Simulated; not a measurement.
Exchange energies: the exact (Fock) value of the Kohn-Sham orbitals and density-functional approximations, in hartree. Species: Po+ [Hg] 6p3; N4+ [He] 2s1; Cu [Ar] 3d10 4s1; No+ [Rn] 5f14 7s1. Calculated with a radial shooting solver on a logarithmic mesh with Libxc functionals: non-relativistic Kohn-Sham, LDA (Slater exchange, Perdew-Wang correlation), spin-polarised, spherical densities, point nucleus. Every spin shell is full or empty, so the densities are truly spherical. Functionals are evaluated on that one density, not self-consistently.

functional       Po+       N4+        Cu       No+
exact       -372.879  -4.64139  -65.4876  -511.515
LDA          -358.94   -4.0250   -61.822   -494.37
B88          -373.03   -4.6264   -65.860   -512.01
PW91         -372.96   -4.5956   -65.827   -511.93
PW86         -371.28   -4.6611   -65.939   -509.34
OPTX         -380.07   -4.6333   -66.226   -522.90
AM05         -359.64   -4.1598   -62.177   -495.17
B86b         -372.78   -4.6228   -65.877   -511.63
G96          -374.54   -4.6358   -66.001   -514.19
SCAN         -373.00   -4.6352   -65.880   -511.64
r2SCAN       -372.12   -4.6330   -65.714   -510.46
MS2          -370.31   -4.6605   -65.547   -508.24
Tao-Mo       -369.70   -4.6638   -65.420   -507.50
MVS          -373.08   -4.6285   -65.698   -511.79

Run times: 4 timed runs behind this took 0.1 to 0.44 s of wall time each, on one thread (processor not recorded).
